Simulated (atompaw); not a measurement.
# oxygen (O) PAW (atompaw): all-electron and pseudo phase curves

O (Z = 8), PAW, made with atompaw 4.2.0.5 (LDA (PW92), scalar-relativistic). Core none, reference 1s2 2s2 2p4. Waves: 1s (bound): rc 0.40 bohr; 2s (bound): rc 1.50 bohr; 2p (bound): rc 1.50 bohr; 2p channel at -0.3 Ry: rc 1.50 bohr; 3d channel at 0.05 Ry: rc 1.50 bohr. Local part: bessel scheme, radius 1.40 bohr. Core correction: none. Augmentation charge: besselshape compensation charge, radius 1.25 bohr; PAW radius 1.50 bohr; waves and projectors: custom polynom vanderbiltortho.

The phase is arctan(r·u′/u) with u = r·R(r), unwrapped; energies in Ry, scanned from -40 to 5 Ry. A pole is an energy at which the radial function vanishes at the test radius. The pseudo phase is shifted by a multiple of π to meet the all-electron one at the reference energy, and phase errors are pseudo minus all-electron; the curves can meet again beyond the range given. Levels narrower than the energy grid can be missing from the lists of poles.

```csv
channel,radius (bohr),reference energy (Ry),"poles, all-electron","poles, pseudo",unbroken range about the reference energy with phases within 0.05 rad,phase error 1 Ry above the reference energy (rad)
s,1.50,-1.75,0.08,0.11,below 4.4,+0.002
p,1.50,-0.68,0.91,0.91,the whole range,+0.000
d,1.50,0.05,none,none,the whole range,+0.000
```

Phases in the s channel:

```csv
E (Ry),all-electron,pseudo
-40.00,1.464,1.464
-38.80,1.462,1.462
-37.60,1.460,1.460
-36.40,1.458,1.458
-35.20,1.456,1.456
-34.00,1.454,1.454
-32.80,1.452,1.452
-31.60,1.450,1.450
-30.40,1.447,1.447
-29.20,1.444,1.444
-28.00,1.442,1.442
-26.80,1.438,1.439
-25.60,1.435,1.435
-24.40,1.432,1.432
-23.20,1.428,1.428
-22.00,1.424,1.424
-20.80,1.419,1.419
-19.60,1.414,1.414
-18.40,1.408,1.409
-17.20,1.402,1.402
-16.00,1.395,1.395
-14.80,1.387,1.387
-13.60,1.378,1.378
-12.40,1.367,1.367
-11.20,1.353,1.354
-10.00,1.337,1.338
-8.80,1.316,1.317
-7.60,1.288,1.289
-6.40,1.246,1.248
-5.20,1.177,1.179
-4.00,1.029,1.032
-2.80,0.488,0.493
-1.60,-1.057,-1.057
-0.40,-1.499,-1.496
0.80,-1.648,-1.641
2.00,-1.742,-1.730
3.20,-1.832,-1.809
4.40,-1.950,-1.902
```

The atompaw run behind this took 5 s on one thread (processor not recorded).
